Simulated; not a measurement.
Reactions of `N=CCN`.

Isolated molecules relaxed with PBE0-D4/def2-TZVP; ΔE leaves out vibrations. CCSD(T)/CBS is the MP2 limit (def2-TZVPP, def2-QZVPP) plus CCSD(T) − MP2 in def2-TZVPP, frozen cores. This one scheme is used for every species. For Ge outer-core shells are correlated without core-valence functions, which leaves a few kJ/mol of doubt a bond. Scalar relativity is left out up to krypton. Each species was taken in one conformer, which may not be the lowest.

Task: Order these by ΔE at CCSD(T)/CBS, lowest first. (Estimate.)
A. `N=CCN` + H₂S → `N=CCS` + NH₃
B. `N=CCN` + `C#CN` → `C#CNCN` + `C=N`
C. `N=CCN` + `[F][GeH2][SH]` → `N[CH2][GeH]([F])[SH]` + `C=N`
D. `N=CCN` + `CNC=O` → `CN(C=N)C=O` + CH₃NH₂

Result: A (-19.5 kJ/mol), D (-7.4 kJ/mol), C (+2.0 kJ/mol), B (+37.1 kJ/mol).

Largest T1 diagnostic: 0.015, for `CN(C=N)C=O`.

Wall-clock times of runs on species here: PBE0-D4/def2-TZVP vibrational analysis (9 runs), 2.9 s to 2 min each. They ran on 2 threads of AMD EPYC 7R13 or Arm Neoverse V1 (where recorded). Some shared hosts; development build.
